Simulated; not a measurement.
Kinetic energies: the exact non-interacting value of the Kohn-Sham orbitals and orbital-free approximations, in hartree. Species: Mo [Kr] 4d5 5s1; Hs2+ [Rn] 5f14 6d5 7s1; Si12+ [He]; Be3+ 1s1. All-electron calculation, non-relativistic Kohn-Sham, exchange-only PBE, spin-polarised, spherical densities, point nucleus. Program: a radial shooting solver on a logarithmic mesh with Libxc functionals. Every spin shell is full or empty, so the densities are truly spherical. Functionals are evaluated on that one density, not self-consistently.

| functional | Mo | Hs2+ | Si12+ | Be3+ |
|---|---|---|---|---|
| exact | 3975.05 | 37551.3 | 187.192 | 7.97457 |
| Thomas-Fermi | 3753.5 | 35983 | 171.25 | 7.3021 |
| von Weizsacker | 1750.7 | 12012 | 187.19 | 7.9746 |
| TF + vW | 5504.2 | 47995 | 358.44 | 15.277 |
| TF + vW/9 | 3948.0 | 37318 | 192.05 | 8.1882 |
| TF + vW/5 | 4103.7 | 38385 | 208.69 | 8.8970 |
| APBEK | 3980.7 | 37573 | 190.85 | 8.1367 |
| revAPBEK | 3988.5 | 37617 | 192.52 | 8.2079 |
| LKT | 4791.6 | 42894 | 303.95 | 12.957 |
| DePristo-Kress | 3972.7 | 37478 | 192.33 | 8.1982 |
| Ernzerhof | 3960.4 | 37385 | 199.32 | 8.4978 |

Run times: 4 timed runs behind this took 0.05 to 0.34 s of wall time each, on one thread (processor not recorded).
